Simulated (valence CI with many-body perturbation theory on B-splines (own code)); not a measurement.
Rg⁴⁰⁺: one-electron terms

Calculated by relativistic CI+MBPT: three valence electrons over a frozen Dirac-Fock core [Xe] 4f14, a basis of 7 s, 7 p, 8 d, 6 f, 4 g, 1 h functions for each j, with the one-electron correlation potential Σ1, the two-electron term Σ2, the three-electron term Σ3, Breit, model QED; selected CI, second order for the rest, scaled by the run's own slope (own B-spline code, finite nucleus).

No measured spectrum was set against this ion. As an estimate, large intervals hold to a few tenths of a per cent, small ones and those within an open d or f shell to about a per cent. The list stops below the first excitations out of the core. The start configuration was taken from a lighter ion of the sequence.

These are the spectroscopic orbitals of the CI (the correlating ones are not listed), shaped by the core and the other valence electrons. h is the expectation value of the core's Dirac-Fock operator, without the valence repulsion; Σ1 is computed up to l = 3 at one energy for each symmetry, that of its lowest orbital but kept below the first core excitation, so for empty shells it is not the orbital's own correlation shift; Breit and QED include the response of the core.

```
Orbital  h (hartree)  Σ1 (cm⁻¹)  Breit (cm⁻¹)  QED (cm⁻¹)  ⟨r⟩ (bohr)
  6s1/2      -45.186     -16934          9449        6893      0.7379
  7s1/2        -30.1      -6880          5056        3725       1.104
  8s1/2      -21.544      -3670          2984        2245       1.543
  6p1/2      -43.138     -17213         14210        1343      0.7533
  7p1/2      -28.963      -7273          7792         747       1.127
  8p1/2      -20.843      -3927          4569         457       1.575
  6p3/2      -39.104     -11360          5700        1431      0.8356
  7p3/2      -26.736      -5333          3262         826       1.224
  8p3/2      -19.476      -3025          2426         515       1.687
  5d3/2      -57.416     -22215         10865       -1046      0.5179
  6d3/2      -35.945     -11166          5112        -364      0.8615
  7d3/2      -24.924      -5678          2921        -198       1.270
  5d5/2      -55.942     -20016          6652        -380      0.5338
  6d5/2      -35.227     -11062          3277       -75.4      0.8804
  7d5/2      -24.514      -5660          1949       -35.4       1.292
  5f5/2      -48.134     -39604          2949       -1099      0.5486
  6f5/2      -31.468     -12024          1642        -465      0.9186
  5f7/2      -47.736     -33542           904        -795      0.5550
  6f7/2      -31.258     -11447           620        -324      0.9258
  5g7/2      -40.269                     -327        -617      0.5572
  5g9/2      -40.203                    -1279        -531      0.5596
```

Among the shells of the start configuration 5d3, Σ1 is largest in size for 5d3/2, where it is 0.18 % of h.

Lowest root of each symmetry, sizes in configuration state functions:

```csv
J,Parity,Roots,Reference,Variational,Second order,Change by selected CI (cm⁻¹),Change by second order (cm⁻¹)
1/2,even,3,57,2701,7229,-1854,-1
3/2,even,6,101,4706,10095,-2119,-1
5/2,even,6,120,5642,12937,-1403,-1
7/2,even,4,110,5328,13874,-1779,-1
9/2,even,4,91,4913,14178,-1762,-1
11/2,even,1,59,2503,9449,-1756,-2
1/2,odd,2,73,3068,2544,-1465,-1
3/2,odd,3,134,5457,7007,-2119,-2
5/2,odd,4,164,6218,9635,-2742,-1
7/2,odd,4,165,6287,10411,-1127,-1
9/2,odd,3,141,5450,11728,-1271,-1
11/2,odd,2,105,4618,8790,-1448,-2
13/2,odd,1,66,3203,5551,-1812,-2
```

Cost: the calculation behind this took 47 s on one thread of Intel Xeon at 2.3 GHz. The host was shared with other jobs.
